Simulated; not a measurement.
The numbers below are computed, except where a source is named.
Ionisation ladder of lutetium, from Lu22+ to Lu43+. Each ion is in the ground configuration listed by NIST, and IE = E(next ion) - E(this ion). Level of theory: scalar-relativistic Kohn-Sham, PBE, spin-unpolarised, spherical densities, point nucleus (a radial shooting solver on a logarithmic mesh with Libxc functionals).

species	configuration	E (hartree)	IE, Delta-SCF (eV)	IE, NIST (eV)	kind	error (eV)
Lu22+	[Kr] 4d10 4f3	-14368.5613	620.94	630	theory	-9.1
Lu23+	[Kr] 4d10 4f2	-14345.7420	666.18	670	theory	-3.8
Lu24+	[Kr] 4d10 4f1	-14321.2604	712.55	713	theory	-0.5
Lu25+	[Kr] 4d10	-14295.0748	947.37	941	theory	+6.4
Lu26+	[Kr] 4d9	-14260.2598	993.97	985	theory	+9.0
Lu27+	[Kr] 4d8	-14223.7319	1041.2	1032	theory	+9.2
Lu28+	[Kr] 4d7	-14185.4683	1089.0	1081	theory	+8.0
Lu29+	[Kr] 4d6	-14145.4466	1137.5	1130	theory	+7.5
Lu30+	[Kr] 4d5	-14103.6445	1186.5	1178	theory	+8.5
Lu31+	[Kr] 4d4	-14060.0402	1236.2	1242	theory	-5.8
Lu32+	[Kr] 4d3	-14014.6124	1286.3	1292	theory	-5.7
Lu33+	[Kr] 4d2	-13967.3399	1337.1	1345	theory	-7.9
Lu34+	[Kr] 4d1	-13918.2024	1388.4	1395	theory	-6.6
Lu35+	[Kr]	-13867.1799	1616.7	1591	theory	+25.7
Lu36+	[Ar] 3d10 4s2 4p5	-13807.7664	1668.7	1641	theory	+27.7
Lu37+	[Ar] 3d10 4s2 4p4	-13746.4422	1721.0	1696	theory	+25.0
Lu38+	[Ar] 3d10 4s2 4p3	-13683.1969	1773.5	1747	theory	+26.5
Lu39+	[Ar] 3d10 4s2 4p2	-13618.0220	1826.2	1875	theory	-48.8
Lu40+	[Ar] 3d10 4s2 4p1	-13550.9109	1879.0	1933	theory	-54.0
Lu41+	[Ar] 3d10 4s2	-13481.8583	2080.6	2067	theory	+13.6
Lu42+	[Ar] 3d10 4s1	-13405.3976	2135.5	2126	semi-emp.	+10.0
Lu43+	[Ar] 3d10	-13326.9201	3614.2	3590	theory	+24.2

Reference values: NIST Atomic Spectra Database (exp. = measured, semi-emp. = semi-empirical, theory = theoretical value adopted there). Errors are taken from the NIST values before rounding. The ionisation energy per charge of the ion left behind rises most, in proportion, at Lu43+ ([Ar] 3d10), from 49.662 to 82.142 eV. Spin polarisation and multiplet splitting are left out, so open shells lie too high by an amount that depends on their filling. Spin-orbit splitting is averaged out at the scalar-relativistic level.

Beside tabulated values, note that spin-unpolarised runs miss the spin-polarisation part of the exchange energy of open shells.

Cost: 23 timed runs behind this took 0.08 to 0.12 s of wall time each (median 0.11 s), on one thread (processor not recorded).
